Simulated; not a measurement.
Two isomers of CH4F2OSi2: A = `O[SiH]1[SiH2]C1(F)F`, B = `O=C[Si](F)(F)[SiH3]`.

Gas-phase electronic energies from the program, PBE0-D4/def2-TZVP geometries. CCSD(T)/CBS is the MP2 limit (def2-TZVPP, def2-QZVPP) plus CCSD(T) − MP2 in def2-TZVPP, frozen cores. DFT in def2-TZVPP. B3LYP here is the variant with VWN-RPA as its local correlation; programs differ in this. Each species was taken in one conformer, which may not be the lowest. Close contacts that the SMILES don't draw, and that count in the energies: H···Si 1.63 Å in `O[SiH]1[SiH2]C1(F)F`.

A:

```xyz
10

O     1.381   -1.059   -1.256
Si    0.465    0.153   -0.666
Si   -1.903    0.085    0.380
C    -0.067    0.083    1.115
F     0.288   -1.102    1.723
F     0.224    1.087    1.980
H     1.454   -1.859   -0.730
H     0.804    1.399   -1.368
H    -1.604    1.511   -0.093
H    -1.041   -0.297   -1.086
```

B:

Z-matrix (Å, degrees):
```
Si
C 1 1.919
F 1 1.594 2 107.6
F 1 1.594 2 107.7 3 114.2
Si 1 2.340 2 110.9 3 -122.8
O 2 1.208 1 118.1 3 122.1
H 2 1.114 1 122.1 3 -57.9
H 5 1.484 1 108.9 2 -59.9
H 5 1.486 1 108.7 2 -179.6
H 5 1.484 1 108.9 2 60.7
```

(1) Which is lower in electronic energy at CCSD(T)/CBS, and by how much? (Estimate.)

(2) Give E(B) − E(A) in kcal/mol with CCSD(T)/def2-TZVPP, ωB97M-V, MP2/def2-TZVPP, PBE-D4, B3LYP-D4, B3LYP, B2PLYP. (An estimate is asked.)

Largest T1 diagnostic: 0.015.

Answers

(1) The program gave: B, by 90.4 kcal/mol.

(2) Computed: CCSD(T)/def2-TZVPP -90.8, ωB97M-V -84.2, MP2/def2-TZVPP -92.9, PBE-D4 -79.5, B3LYP-D4 -88.9, B3LYP -89.9, B2PLYP -91.8. None reverses the order clearly.

In def2-TZVPP, CCSD(T) changes the Hartree–Fock value by +13.6 kcal/mol (the triples alone add +1.8 kcal/mol) and MP2 changes it by +11.6 kcal/mol. From PBE to PBE0 (25 % exact exchange), in def2-TZVPP and without D4, E(B) − E(A) moves by −3.0 kcal/mol.

Wall-clock times of runs on species here (10 atoms): PBE-D4/def2-TZVPP single point (2 runs), 1.6 to 2.8 s each; PBE0-D4/def2-TZVPP single point (2 runs), 2 to 4.1 s each; B3LYP-D4/def2-TZVPP single point (2 runs), 3.1 to 6 s each; MP2/def2-QZVPP single point (2 runs), 14 to 27 s each; PBE0-D4/def2-TZVP relaxation (2 runs), 28 to 48 s each; CCSD(T)/def2-TZVPP single point (2 runs), 1.7 to 4.7 min each. They ran on 4 threads of AMD EPYC 9R45 or Arm Neoverse V1. The hosts were shared, so the times are rough. The program was a development build.
